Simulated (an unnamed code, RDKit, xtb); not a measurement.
Molecule: sum formula GeBrF3, charge 0, multiplicity 1. SMILES: [F][Ge]([F])([F])[Br]

Atoms: F1, Ge2, F3, F4, Br5. Bonds: F1-Ge2, Ge2-F3, Ge2-F4, Ge2-Br5.

Optimised bond lengths (Å) and angles (degrees) at several levels: GFN-FF with xtb; UFF with RDKit; HF/def2-TZVP with the unnamed code; B3LYP-D3(BJ)/def2-TZVP with the unnamed code; PBE0/def2-TZVP with the unnamed code.

| coordinate | GFN-FF | UFF | HF/def2-TZVP | B3LYP-D3(BJ)/def2-TZVP | PBE0/def2-TZVP |
|---|---|---|---|---|---|
| F1-Ge2 | 1.708 | 1.756 | 1.674 | 1.712 | 1.701 |
| Ge2-F3 | 1.708 | 1.756 | 1.674 | 1.712 | 1.701 |
| Ge2-Br5 | 2.319 | 2.328 | 2.238 | 2.256 | 2.238 |
| F1-Ge2-F3 | 107.4 | 109.5 | 107.2 | 107.1 | 107.2 |
| F1-Ge2-Br5 | 111.5 | 109.5 | 111.7 | 111.8 | 111.7 |
